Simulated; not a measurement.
Reactions of CH₅BF₂Si (`C[SiH2]B(F)F`).

Isolated molecules relaxed with PBE0-D4/def2-TZVP; ΔE leaves out vibrations. CBS: MP2 limit from def2 TZ/QZ plus the TZ coupled-cluster correction, frozen cores. This one scheme is used for every species, atoms too. Functionals use def2-TZVPP. B3LYP here is the variant with VWN-RPA as its local correlation; programs differ in this. Open shells (•) are unrestricted, without spin–orbit coupling. Spin–orbit coupling would lower the free atoms: a little for B, C, F, Si. Bonds to Ge are less sure, by a few kJ/mol each and by 10 to 20 or more in all where they break to atoms, as the def2 sets lack core-valence functions. Scalar relativity is left out up to krypton. One conformer a species, not always the lowest.

| reaction | PBE0-D4 (kJ/mol) | ωB97M-V (kJ/mol) | ωB97X-V (kJ/mol) | B3LYP-D4 (kJ/mol) |
| --- | --- | --- | --- | --- |
| `C[SiH2]B(F)F` + `[OH][GeH3]` → `C[SiH2][O][GeH3]` + `FBF` | -120 | -134 | -130 | -134 |
| `C[SiH2]B(F)F` + `C1=C[SiH2]1` → `C[SiH2]C1=C[SiH2]1` + `FBF` | -42 | -47 | -42 | -49 |
| `C[SiH2]B(F)F` + H₂O → `O[SiH2]B(F)F` + CH₄ | -81 | -87 | -88 | -92 |
| `C[SiH2]B(F)F` + NH₃ → `N[SiH2]B(F)F` + CH₄ | -42 | -45 | -46 | -49 |
| `C[SiH2]B(F)F` → `F[B]F`• + `C[SiH2]`• | 368 | 391 | 391 | 367 |
| `C[SiH2]B(F)F` + `O[SiH3]` → `FB(F)O[SiH3]` + `C[SiH3]` | -147 | -156 | -151 | -156 |
| `C[SiH2]B(F)F` + `[CH3][GeH]([F])[Cl]` → `[CH3][Ge]([CH3])([F])[Cl]` + `FB(F)[SiH3]` | -5 | -6 | -6 | -7 |
| `C[SiH2]B(F)F` + `NC1CO1` → `N[SiH2]B(F)F` + `CC1CO1` | -46 | -50 | -50 | -51 |
| `C[SiH2]B(F)F` → B• + C• + 2 F• + 5 H• + Si• | 3839 | 3856 | 3857 | 3842 |
| `C[SiH2]B(F)F` + H₂ → `FB(F)[SiH3]` + CH₄ | -28 | -27 | -29 | -30 |

(1) Give the CCSD(T)/CBS values in the same order. (Estimate.)

Largest T1 diagnostic: 0.015, for `F[B]F`•.

Answers

(1) The calculation gave: -136, -50, -85, -45, 385, -153, -9, -54, 3841, -27 kJ/mol.

Wall times of runs on species here (2 to 13 atoms): PBE0-D4/def2-TZVPP single point (22 runs), 0.05 to 5.5 s each on 2 to 4 threads; B97M-V/def2-TZVPP single point (19 runs), 0.15 to 17 s each on 2 to 4 threads; PBE0-D4/def2-TZVP relaxation (22 runs), 0.15 to 98 s each on 2 to 4 threads, plus one NVIDIA H100 GPU for one of the runs; PBE0-D4/def2-TZVP vibrational analysis (19 runs), 0.15 s to 3.2 min each on 2 to 4 threads. They ran on various AMD EPYC, Arm Neoverse and Intel Xeon processors (where recorded). Some hosts and some GPUs were shared, and the program was a development build.
